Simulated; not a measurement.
Harmonic frequencies (cm⁻¹) at PBE0-D4/def2-TZVP from the program: 65, 72, 90, 184, 338, 445, 725, 727, 950, 957, 958, 990, 2216, 2216, 2220.

Each molecule was computed in one conformer, which needn't be the lowest.

(1) Which molecule is it?
A. `C[S][Sn][NH2]`
B. `[SiH3][O][Sn][Cl]`
C. `[CH3][Sn][OH]`
D. `C[O][Sn][F]`

Answers

(1) B.

Wall-clock times of runs on species here: PBE0-D4/def2-TZVP vibrational analysis (4 runs), 72 s to 2.8 min each. They ran on 2 to 4 threads of AMD EPYC 7R13 or Arm Neoverse V2 (where recorded). Some shared hosts; development build.
